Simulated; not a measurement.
Compare A (`B[Si@@H]1C[C@H]1F`) with its isomer B (`C=C(F)B[SiH3]`).

Gas-phase electronic energies from the program, PBE0-D4/def2-TZVP geometries. CCSD(T)/CBS is the MP2 limit (def2-TZVPP, def2-QZVPP) plus CCSD(T) − MP2 in def2-TZVPP, frozen cores. Functionals use def2-TZVPP. B3LYP here is the variant with VWN-RPA as its local correlation; programs differ in this. Each species was taken in one conformer, which may not be the lowest.

A:

Z-matrix (Å, degrees):
```
Si
C 1 1.905
C 1 1.924 2 45.4
B 1 1.949 2 118.9 3 -97.6
H 1 1.479 2 111.6 3 99.7
H 2 1.086 1 113.4 3 -109.0
H 2 1.084 1 119.4 3 111.0
F 3 1.365 1 118.5 2 108.6
H 3 1.085 1 118.5 2 -111.1
H 4 1.194 1 123.8 2 -160.0
H 4 1.196 1 117.4 2 21.6
```

B:

Z-matrix (Å, degrees):
```
Si
B 1 2.014
H 1 1.488 2 113.1
H 1 1.491 2 109.8 3 -121.0
H 1 1.491 2 109.6 3 120.8
C 2 1.535 1 121.4 3 179.5
H 2 1.195 1 123.0 3 -0.6
F 6 1.354 2 118.1 1 -0.1
C 6 1.335 2 124.3 1 179.9
H 9 1.081 6 119.0 2 0.0
H 9 1.085 6 122.1 2 -180.0
```

Which isomer does CCSD(T)/CBS put lower? Give the gap. (Estimate.)

The program gave: B, by 77.2 kJ/mol.

Give E(B) − E(A) in kJ/mol with HF/def2-TZVPP, B2PLYP, CCSD/def2-TZVPP, B3LYP, B3LYP-D4, r2SCAN-D4, CCSD(T)/def2-TZVPP. (Best estimate.)

The program gave: HF/def2-TZVPP -118.9, B2PLYP -80.9, CCSD/def2-TZVPP -83.8, B3LYP -83.7, B3LYP-D4 -82.8, r2SCAN-D4 -61.7, CCSD(T)/def2-TZVPP -79.4. None reverses the order clearly.

Largest T1 diagnostic: 0.017.

In def2-TZVPP, CCSD(T) changes the Hartree–Fock value by +39.5 kJ/mol (the triples alone add +4.5 kJ/mol) and MP2 changes it by +49.0 kJ/mol. From PBE to PBE0 (25 % exact exchange), in def2-TZVPP and without D4, E(B) − E(A) moves by −4.6 kJ/mol.

Wall-clock times of runs on species here (11 atoms): PBE0-D4/def2-TZVPP single point (2 runs), 1 to 2.7 s each; B3LYP-D4/def2-TZVPP single point (2 runs), 1.5 to 4.5 s each; r2SCAN-D4/def2-TZVPP single point (2 runs), 1.4 to 5 s each; PBE0-D4/def2-TZVP relaxation (2 runs), 10 to 36 s each; PBE0-D4/def2-TZVP vibrational analysis, 52 s; CCSD(T)/def2-TZVPP single point (2 runs), 33 s to 2.3 min each. They ran on 4 threads of AMD EPYC 9R45 or Arm Neoverse V1. The hosts were shared, and the program was a development build.
